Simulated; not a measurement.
Energy difference R1 + R2 → P1 + P2, each structure at its B3LYP-D3(BJ)/def2-SVP stationary point, reached from a drawn start (curvature not checked).
R1: C8H20O4Si (SMILES CCO[Si](OCC)(OCC)OCC), charge 0, multiplicity 1.
R2: O atom, charge 0, multiplicity 3.
P1: C8H19O4Si (SMILES C[CH]O[Si](OCC)(OCC)OCC), charge 0, multiplicity 2.
P2: OH (SMILES [OH]), charge 0, multiplicity 2.

| level | reaction energy (kcal/mol) | cost |
|---|---|---|
| HF/cc-pV(D+d)Z | 14.17 | - |
| HF/cc-pV(T+d)Z | 10.52 | - |
| PBE/def2-TZVPP | -12.50 | ×1 |
| r2SCAN/def2-TZVPP | -11.17 | ×2 |
| B3LYP/def2-TZVPP | -8.91 | ×2 |
| PBE0/def2-TZVPP | -7.61 | ×2 |
| wB97X-V/def2-TZVPP | -4.68 | ×4 |
| wB97M-V/def2-TZVPP | -4.33 | ×4 |
| MP2/cc-pV(D+d)Z | 5.59 | ×0.4 |
| MP2/cc-pV(T+d)Z | -0.46 | ×2 |
| SCS-MP2/cc-pV(D+d)Z | 6.72 | - |
| SCS-MP2/cc-pV(T+d)Z | 0.49 | - |

P less R. No zero-point or thermal terms; singlets are restricted closed shells; open shells are unrestricted; no spin–orbit coupling. One arrangement of each flexible species, with no search for the lowest.

Correlated levels freeze the cores.

Run with Gaussian orbitals. No computed number here is a measurement.

Costs are rough ratios of core time to PBE/def2-TZVPP (about 2.7 min over the structures, on one shared machine); a dash marks a level with no comparable run of its own.
